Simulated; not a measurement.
HfCp2MeH (C11H14Hf). The state is a singlet with charge 0. Geometry PBE-D4/def2-SVP.

```xyz
26

Hf   -0.372   -0.066    0.085
C    -0.200   -1.802   -1.750
C    -0.481   -2.526   -0.556
C     0.643   -2.391    0.315
C     1.618   -1.590   -0.342
C     1.092   -1.207   -1.612
H    -0.858   -1.713   -2.622
H    -1.397   -3.088   -0.339
H     0.729   -2.821    1.321
H     2.599   -1.310    0.059
H     1.600   -0.590   -2.364
C    -0.689    2.094    1.429
C     0.289    2.365    0.431
C     1.429    1.551    0.700
C     1.155    0.790    1.882
C    -0.154    1.128    2.331
H    -1.694    2.531    1.480
H     0.176    3.062   -0.408
H     2.364    1.543    0.126
H     1.837    0.081    2.367
H    -0.664    0.718    3.210
C    -1.650    0.889   -1.514
H    -2.213    1.770   -1.137
H    -2.397    0.144   -1.873
H    -1.084    1.225   -2.413
H    -1.679   -0.790    1.196
```

In the def2 sets Hf takes a core potential; there is no spin–orbit coupling. Single mean-field runs in def2-TZVP are fitted with def2-universal-jkfit.

Q: Estimate the orbital energies around the gap (eV) with LDA (SPW92)/def2-TZVP, PBE-D4/def2-TZVP, r2SCAN-D4/def2-TZVP, B97M-V/def2-TZVP, PBE0-D4/def2-TZVP.

A: 
```tsv
orbital	LDA (SPW92)/def2-TZVP	PBE-D4/def2-TZVP	r2SCAN-D4/def2-TZVP	B97M-V/def2-TZVP	PBE0-D4/def2-TZVP
HOMO−5	-6.78	-6.58	-6.76	-6.79	-7.65
HOMO−4	-6.64	-6.43	-6.60	-6.62	-7.45
HOMO−3	-6.47	-6.29	-6.51	-6.56	-7.41
HOMO−2	-6.17	-5.99	-6.21	-6.24	-7.05
HOMO−1	-6.11	-5.97	-6.14	-6.18	-6.96
HOMO	-5.85	-5.70	-5.95	-6.01	-6.90
LUMO	-2.33	-2.04	-1.84	-1.85	-1.12
LUMO+1	-0.96	-0.73	-0.53	-0.58	0.11
LUMO+2	-0.63	-0.37	-0.11	-0.13	0.56
LUMO+3	-0.50	-0.27	-0.01	-0.02	0.63
LUMO+4	-0.24	-0.12	0.54	0.02	0.71
LUMO+5	0.16	0.39	0.72	0.65	1.36
```

Time and hardware: 5 timed runs behind this (inputs of 26 atoms) needed 2.8 to 4.7 s of wall time each (median 3 s), on one NVIDIA H100 GPU, with 2 threads of AMD EPYC 7R13. Among them: PBE-D4/def2-TZVP single point, 2.8 s; r2SCAN-D4/def2-TZVP single point, 3 s; PBE0-D4/def2-TZVP single point, 3.9 s; B97M-V/def2-TZVP single point, 4.7 s. The times give a sense of scale, and aren't a controlled comparison. The hosts and some GPUs were shared, and the program was a development build.
